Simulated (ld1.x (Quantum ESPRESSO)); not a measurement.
radium (Ra): one change to a TM potential, before and after

```
Element                 : Ra (Z = 88)
Generator               : ld1.x (Quantum ESPRESSO) 7.5
Type                    : norm-conserving Troullier–Martins (Kleinman–Bylander form)
Functional              : Wu–Cohen
Relativity              : scalar-relativistic
Frozen core             : [Rn]
Valence charge          : 2
Reference configuration : 6d1 7s1 7p0
Partial waves           : 7s (bound): rc 3.05 bohr; 6d (bound): rc 4.20 bohr; 7p (bound, empty): rc 3.75 bohr
Local potential         : the p channel
Core correction         : none
```

All-electron outer shells of the reference configuration (Wu–Cohen, scalar-relativistic, ld1.x):

| shell | level (eV) | outermost node (bohr) | outermost maximum (bohr) |
| --- | --- | --- | --- |
| 6s | -34.52 | 0.86 | 1.51 |
| 6p | -16.17 | 0.98 | 1.84 |
| 7s | -3.12 | 2.00 | 4.10 |
| 6d | -1.11 | 1.22 | 3.07 |
| 7p | -0.92 | 2.58 | 5.81 |

Change: local potential the s channel.

Cutoffs: the cutoffs (Ry, on a coarse ladder) from which the occupation-weighted sum of valence levels, in a spherical-Bessel basis at the reference potential, stays within 10 and 1 mRy of its value at 400 Ry; they do not see the model core or the augmentation charge, which bear on the density cutoff. Errors are all-electron minus pseudo energies relative to the spin-unpolarised reference configuration.

Problem. How do hardness, ghosts and transferability respond?

Solution. Both files are so soft that the ladder of cutoffs tells neither apart; the bound ghosts move from s to p; of the 7 tests that both files solve, the error grows in 2 and shrinks in 2 by more than 15 % and 0.3 meV (median size 76.5 → 88.3 meV); the range in which the s phases agree narrows (upper end 1.3 → 0.2). In the separable form a ghost depends on how the local part lies against the semilocal potential of the channel, so the choice of the local part can create or remove one.

```tsv
quantity	base	changed
cutoff, loose	6 Ry	6 Ry
cutoff, tight	12 Ry	12 Ry
bound ghosts	s	p
error for 6d0 7s2 7p0, meV [ΔE -1.99 eV]	+62	+64
error for 6d0 7s1 7p0, meV [ΔE 3.45 eV]	+78	+103
error for 6d0 7s1.5 7p0, meV [ΔE 0.19 eV]	+76	+88
error for 6d0.5 7s1.5 7p0, meV [ΔE -1.00 eV]	+8.7	+9.4
error for 6d0 7s0 7p2, meV [ΔE 2.83 eV]	+500	+185
error for 6d0 7s0 7p1, meV [ΔE 6.50 eV]	+822	+232
error for 6d1 7s0 7p0, meV [ΔE 5.03 eV]	-39	-34
s: phases at 4.56 bohr within 0.05 rad from the reference energy up to (Ry; the scan ends near 5)	1.3	0.2
p: phases at 4.56 bohr within 0.05 rad from the reference energy up to (Ry; the scan ends near 5)	0.0	0.1
d: phases at 4.56 bohr within 0.05 rad from the reference energy up to (Ry; the scan ends near 5)	0.6	0.9
```

 A true bound ghost makes a file unfit for plane-wave use even where its test errors are small: the radial tests pick states by their node count and pass the ghost by.

Run times: of two timed runs behind this, the shorter took 1.7 s of wall time and the longer 2.6 s, on one thread (processor not recorded).
